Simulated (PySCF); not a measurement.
**Yb(MeCOO)3 at several levels of theory**

Computed with PySCF 2.14.0 (density fitting, no spin-orbit coupling) at the geometry relaxed with BP86:

```xyz
22
Yb(MeCOO)3 (singlet in the valence; each metal's 4f electrons, 13 of them, lie in its core potential, out of spins and levels)
Yb    0.0000    0.0000   -0.0012
O     1.9932    0.2547    1.0724
O     1.9959   -0.2361   -1.0918
C     2.6449    0.0104   -0.0105
C     4.1529   -0.0053    0.0047
H     4.5598   -0.0297   -1.0222
H     4.5319    0.8750    0.5600
H     4.4930   -0.9070    0.5561
O    -1.2171    1.5988    1.0724
O    -0.7935    1.8465   -1.0918
C    -1.3315    2.2854   -0.0105
C    -2.0718    3.5992    0.0047
H    -2.2542    3.9638   -1.0222
H    -3.0237    3.4872    0.5600
H    -1.4610    4.3445    0.5561
O    -0.7761   -1.8535    1.0724
O    -1.2024   -1.6105   -1.0918
C    -1.3134   -2.2958   -0.0105
C    -2.0811   -3.5939    0.0047
H    -2.3056   -3.9340   -1.0222
H    -1.5082   -4.3622    0.5600
H    -3.0320   -3.4376    0.5561
```

| level | basis | state | HOMO (eV) | gap (eV) | charge on Yb1 (e) | population of f-type functions on Yb1 (polarisation alone where 4f lies in the core) | dipole about the centre of mass (D) | largest force component (eV/Å) |
| --- | --- | --- | --- | --- | --- | --- | --- | --- |
| BP86 | Yb lcecp-1-SVP with ECP59, O def2-SVP, C def2-SVP, H def2-SVP | singlet | -6.76 | 5.12 | 0.96 | 0.05 | 0.25 | 0.02 |

In the lcecp rows the 4f levels are missing from HOMO and gap, and the state counts the valence alone.

Charges are Mulliken's, which hang on the basis. The relaxation used the grid (50, 194), these runs (75, 302) or, all-electron (x2c bases, spin-free X2C Hamiltonian), (99, 590).

Question: Order these levels, in the first row's basis, by the HOMO–LUMO gap they give here, smallest first.
A. wB97X
B. TPSS
C. PBE0
D. revPBE

Answer: D (5.12 eV), B (5.35 eV), C (7.88 eV), A (12.60 eV).

Question: And their other results?

Answer: 
```
 level    state  HOMO (eV)  gap (eV)  charge on Yb1 (e)  population of f-type functions on Yb1 (polarisation alone where 4f lies in the core)  dipole about the centre of mass (D)  largest force component (eV/Å)
 wB97X  singlet     -10.90     12.60               1.15                                                                                  0.05                                 0.25                            1.14
  TPSS  singlet      -6.77      5.35               1.06                                                                                  0.05                                 0.23                            0.18
  PBE0  singlet      -8.42      7.88               1.17                                                                                  0.05                                 0.25                            1.13
revPBE  singlet      -6.59      5.12               0.98                                                                                  0.05                                 0.25                            0.16
```

In the first row's basis the gap widens with exact exchange: 5.1 to 5.3 eV for BP86, revPBE, TPSS (none); 7.9 eV for PBE0 (a fixed share); 12.6 eV for wB97X (rising or full at long range).

No frequency check is given that shows the relaxed geometry to be a minimum, and it was reached by following one of several unstable modes of a saddle point. An lcecp potential fixes the number of 4f electrons, so in runs with it no electron can move into or out of that shell.

Run times: 5 timed runs behind this (inputs of 22 atoms) took 18 to 40 s of wall time each (median 28 s), on 4 threads of Arm Neoverse V2. The hosts were shared with other jobs.
